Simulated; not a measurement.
Species: the technetium ion Tc29+. Configuration: [Ne] 3s2 3p1 4p1 (not the ground configuration). All-electron calculation, scalar-relativistic Kohn-Sham, PBEsol, spin-polarised, spherical densities, point nucleus; open shells are filled with parallel spins first (spin-orbit coupling, left out, can overturn this in heavy ions). Program: a radial shooting solver on a logarithmic mesh with Libxc functionals.

Unscreened Slater integrals over Kohn-Sham orbitals (eV). They are taken over the spin-up orbitals. Empty in this configuration: 3d.

integral    value
F0(4p,4p)  35.928
F2(4p,4p)  18.545
F0(4p,3p)  44.215
F2(4p,3p)  14.750
G0(4p,3p)  3.9666
G2(4p,3p)  4.8043
F0(4p,3s)  43.829
G1(4p,3s)  4.0100
F0(4p,2p)  51.627
F2(4p,2p)  8.1475
G0(4p,2p)  2.8164
G2(4p,2p)  3.3839
F0(4p,3d)  45.197
F2(4p,3d)  13.720
G1(4p,3d)  4.3665
G3(4p,3d)  4.4944
F0(3p,3p)  69.780
F2(3p,3p)  35.139
F0(3p,3s)  68.525
G1(3p,3s)  44.346
F0(3p,2p)  92.313
F2(3p,2p)  23.446
G0(3p,2p)  9.3581
G2(3p,2p)  10.296
F0(3p,3d)  73.217
F2(3p,3d)  35.311
G1(3p,3d)  37.269
G3(3p,3d)  25.121
F0(3s,3s)  67.517
F0(3s,2p)  88.467
G1(3s,2p)  9.1459
F0(3s,3d)  71.816
G2(3s,3d)  27.828
F0(2p,2p)  193.43
F2(2p,2p)  91.947
F0(2p,3d)  99.961
F2(2p,3d)  30.369
G1(2p,3d)  28.362
G3(2p,3d)  16.366
F0(3d,3d)  79.137
F2(3d,3d)  41.082
F4(3d,3d)  26.622

Derived for the open shells (J is the average intra-shell exchange parameter used in DFT+U). 3p: J = F2/5 = 7.028 eV. 4p: J = F2/5 = 3.709 eV.

Time and hardware: the calculation behind this took 0.18 s of wall time on one thread of Arm Neoverse N1. The host was shared, so the time is rough.
